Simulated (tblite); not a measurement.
Species: C₅H₁₀F₃P.
Atom-mapped SMILES: `[CH3:1][CH2:2][PH:3][CH2:4][CH2:5][C:6]([F:7])([F:8])[F:9]` (hydrogens: H10, H11, H12 on C1; H13, H14 on C2; H15 on P3; H16, H17 on C4; H18, H19 on C5)

Cartesian coordinates in Å at the GFN2-xTB level; atoms count from 1:
```xyz
19
C5H10F3P angstrom
C      2.886    0.642   -0.124
C      2.001   -0.389   -0.812
P      0.278    0.252   -1.131
C     -0.425   -0.061    0.582
C     -1.864    0.426    0.721
C     -2.783   -0.269   -0.260
F     -2.558    0.104   -1.528
F     -2.661   -1.605   -0.228
F     -4.076   -0.003   -0.011
H      3.903    0.265   -0.026
H      2.915    1.562   -0.704
H      2.515    0.879    0.871
H      2.421   -0.633   -1.791
H      1.951   -1.310   -0.225
H     -0.169   -0.952   -1.687
H      0.193    0.497    1.290
H     -0.357   -1.124    0.830
H     -2.248    0.230    1.725
H     -1.931    1.497    0.518
```

All values are computed: GFN2-xTB (tblite) harmonic vibrations without scaling, gas phase. Errors from tens to a few hundred cm⁻¹ against measured bands are possible. Modes of hydrogen on phosphorus can be 10 to 20 % off. One conformer, not necessarily the lowest.

Harmonic wavenumbers (cm⁻¹): 36.2, 46.2, 88.3, 100.3, 158.2, 189.8, 227.5, 241.9, 300.9, 338.2, 420.8, 476.6, 504.5, 573.7, 660.3, 690.9, 721.9, 768.4, 805.3, 870.2, 896.8, 948.6, 993.6, 1019.9, 1031.1, 1050.0, 1067.6, 1090.9, 1153.6, 1182.4, 1201.0, 1226.2, 1259.1, 1259.9, 1323.3, 1412.0, 1432.4, 1441.3, 1448.1, 1497.4, 1501.5, 2273.3, 2938.1, 2951.5, 2956.3, 2962.7, 2980.2, 2995.8, 3021.6, 3027.7, 3035.4.

A = 3401, B = 617.8, C = 598.1 MHz; mass 158.047 u (most abundant isotopes); point group C1, symmetry number 1.

Task: What is the zero-point energy?

Result: Half the sum of the wavenumbers: 31400 cm⁻¹ = 375.62 kJ/mol.

Task: Entropy at 400 K, 1 bar (ideal gas, RRHO, classical rotation)?

Result: Translation 178.11, rotation 128.88, vibration 188.96: S = 495.9 J/(mol K).

Task: And Cp and H(400 K) − H(0)?

Result: Cp = 213.01 J/(mol K), of which vibrations give 179.75 (their classical limit is 51 R = 424.0); H(400 K) − H(0) = 50.87 kJ/mol without the zero-point energy, 37.57 from vibrations.

Task: How do the functions run with temperature in this model?

Result: 
```
T (K)  S (J/(mol K))  Cp (J/(mol K))  H − H(0) (kJ/mol)  G − H(0) (kJ/mol)  ln q(vib)
  100          308.4            86.2               6.01             -24.84       2.49
  200          381.0           127.6              16.71             -59.49       5.62
  300          440.9           171.1              31.63            -100.63       8.57
  500          547.4           248.6              74.01            -199.70      14.22
  800          681.7           321.3             160.54            -384.79      22.15
 1000          756.8           352.0             228.04            -528.80      27.01
```

q(vib) and H(0) count from the zero-point level.

Task: Which modes carry the vibrational entropy at 400 K?

Result: 36.2 cm⁻¹: 25.27; 46.2 cm⁻¹: 23.25; 88.3 cm⁻¹: 17.89; 100.3 cm⁻¹: 16.84; 158.2 cm⁻¹: 13.11; 189.8 cm⁻¹: 11.65 J/(mol K); the other 45 give 80.96 together.

Task: Blend soft modes into free rotors: weight 1/[1 + (100 cm⁻¹/ν̃)⁴] for the oscillator and the rest for a rotor with moment μB/(μ + B), μ = h/(8π²ν), B = 10⁻⁴⁴ kg m². What vibrational entropy results?

Result: 169.87 J/(mol K) in place of 188.96, which changes −T·S at 400 K by +7.64 kJ/mol.

Task: What must be added to the electronic energy to get the Gibbs energy at 400 K and 1 bar?

Result: ZPE + [H(400 K) − H(0)] − T·S = 375.62 + 50.87 − 198.38 = 228.11 kJ/mol.

Hindered rotation and anharmonicity are outside this model. Other conformers, if any are populated, would add a mixing term that is left out. The structure is chiral; the term R ln 2 for an equal mix with its mirror image is left out.

The run took 1.0 s of wall time on one thread of an Intel Xeon Platinum 8559C, no GPU, shared host with 32 logical CPUs at a one-minute load of 29. The figure is for the frequency step alone.
